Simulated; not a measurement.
`C[SiH2]C1C=N1` and `[GeH3][CH]1C=N1` differ in one atom or group.

PBE0-D4/def2-TZVP geometries, multiplicity 1. Each molecule was computed in one conformer, which needn't be the lowest.

Scalar relativity is left out up to krypton.

```csv
property,`C[SiH2]C1C=N1`
HOMO energy (ωB97M-V/def2-TZVPP) / eV,-10.10
HOMO–LUMO gap (B3LYP/def2-TZVPP) / eV,6.67
HOMO energy (PBE/def2-TZVPP) / eV,-6.56
HOMO–LUMO gap (PBE0/def2-TZVPP) / eV,7.17
HOMO–LUMO gap (ωB97M-V/def2-TZVPP) / eV,11.62
"ideal-gas entropy at 298 K and 1 bar (rigid rotor, harmonic PBE0-D4/def2-TZVP) / J/(mol·K)",343
```

Question: Give the same properties after the change, and the shifts. (Best estimate.)

Answer: the program gave:
```csv
property,`[GeH3][CH]1C=N1`,shift
HOMO energy (ωB97M-V/def2-TZVPP) / eV,-10.15,-0.05
HOMO–LUMO gap (B3LYP/def2-TZVPP) / eV,6.66,-0.01
HOMO energy (PBE/def2-TZVPP) / eV,-6.66,-0.10
HOMO–LUMO gap (PBE0/def2-TZVPP) / eV,7.15,-0.02
HOMO–LUMO gap (ωB97M-V/def2-TZVPP) / eV,11.62,0.00
"ideal-gas entropy at 298 K and 1 bar (rigid rotor, harmonic PBE0-D4/def2-TZVP) / J/(mol·K)",318,-25
```

The zero-point energy changes by -80.6 kJ/mol with -9 modes. Modes under 60 cm⁻¹, often nearly free rotors, make the harmonic entropy too high.

B3LYP here is the variant with VWN-RPA as its local correlation; programs differ in this.

Positive LUMOs are unbound, so they and the gaps depend on the basis.

Wall times of runs on species here (9 to 12 atoms): PBE0-D4/def2-TZVPP single point (2 runs), 2.9 to 3.9 s each; B97M-V/def2-TZVPP single point (2 runs), 9 to 14 s each; PBE0-D4/def2-TZVP relaxation (2 runs), 37 to 54 s each; PBE0-D4/def2-TZVP vibrational analysis (2 runs), 2.6 to 3 min each. They ran on 2 to 4 threads of Arm Neoverse V1 (where recorded). Some hosts were shared, so the times are rough. The program was a development build.
